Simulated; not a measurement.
Pt II, configuration [Xe] 4f14 5d9. Method: non-relativistic Kohn-Sham, PBE, spin-unpolarised, spherical densities, point nucleus; relativity is left out, which matters for an element this heavy; computed with a radial shooting solver on a logarithmic mesh with Libxc functionals.

Local quantities along the radius. ELF = 1/(1 + alpha^2) is the electron localisation function; alpha = (tau - tau_W)/tau_unif compares the Pauli kinetic energy density with that of the uniform gas; 4 pi r^2 rho is in e/bohr; r v_xc is r times the local exchange-correlation potential (hartree bohr).

r (bohr),ELF,alpha,4 pi r^2 rho,r v_xc
0.001941,0.999,0.02898,11.90,-0.1565
0.002652,0.999,0.03367,19.89,-0.1950
0.003623,0.998,0.04133,31.92,-0.2429
0.004949,0.997,0.05472,48.49,-0.3001
0.006815,0.993,0.08117,68.95,-0.3660
0.009311,0.982,0.1366,88.01,-0.4318
0.01272,0.932,0.2698,99.32,-0.4893
0.01752,0.722,0.6200,98.30,-0.5298
0.02393,0.393,1.243,92.05,-0.5532
0.03269,0.363,1.325,99.14,-0.6157
0.04502,0.622,0.7803,125.8,-0.7818
0.06151,0.709,0.6414,140.0,-0.9038
0.08403,0.475,1.051,122.6,-0.9263
0.1148,0.412,1.195,117.2,-1.002
0.1581,0.682,0.6826,130.3,-1.216
0.216,0.515,0.9701,97.07,-1.189
0.2951,0.328,1.433,74.25,-1.171
0.4063,0.704,0.6480,86.18,-1.470
0.5551,0.598,0.8204,55.00,-1.382
0.7584,0.274,1.627,24.69,-1.125
1.044,0.613,0.7945,18.51,-1.234
1.427,0.654,0.7272,11.53,-1.184
1.949,0.377,1.286,4.558,-0.9639
2.663,0.131,2.574,1.284,-0.7071
3.667,0.023,6.476,0.2265,-0.5052
5.01,0.002,25.44,0.02092,-0.3324
6.844,0.000,201.1,0.0006877,-0.1273

On this mesh the ELF has minima near r = 0.028, 0.099, 0.25, 0.76 bohr, which separate the shells, and maxima near 0.062 (0.71), 0.16 (0.68), 0.47 (0.72), 1.2 (0.70).

Time and hardware: the calculation behind this needed 0.14 s (wall time) on one thread (processor not recorded).
